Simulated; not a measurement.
One start relaxed at several levels (unnamed code in def2-TZVP with def2 ECPs; correlated levels with the program's default frozen cores; the program runs unrestricted): [InH]+, multiplicity 2.

```xyz
2

In     0.5301     0.1451    -0.7974
H     -0.5301    -0.1451     0.7974
```
Charge +1, spin multiplicity 2.

CCSD(T) started from a stationary point reached with PBE0/def2-TZVP with def2 ECPs. Bonds are judged by distance (1.2 times the sum of covalent radii, 1.32 for bridging hydrogen, 1.5 where pieces are held stiffly; atoms across a flat four-ring of two O, N, S or halogen bridges, and doubly bridged s-block atoms, are not joined).

The multiplicity alone is fixed; the levels may sit in different spatial states.

```tsv
level	first stationary point	lowering from it (kcal/mol)	final structure	point group	In–H bonds (Å)	lowest mode (cm⁻¹)	rough cost (core-s, shared machine)
PBE	minimum	0.0	same bonds	C∞v	1.897	940	9
r2SCAN	minimum	0.0	same bonds	C∞v	1.854	1060	20
B3LYP (VWN5)	minimum	0.0	same bonds	C∞v	1.891	970	20
PBE0	minimum	0.0	same bonds	C∞v	1.849	1082	20
CCSD(T)	minimum	0.0	same bonds	C∞v	1.849	1071	100 (from a pre-relaxed start)
```

No other multiplicity that converged ends lower. Spin–orbit coupling is left out, which matters for heavy atoms.
PBE, B3LYP (VWN5), PBE0: At the end point <S²> = 0.76.
r2SCAN: At the end point <S²> = 0.77.
CCSD(T): At the end point <S²> of the reference = 0.81.
CCSD(T): Frozen orbitals beyond the core potentials: 4.
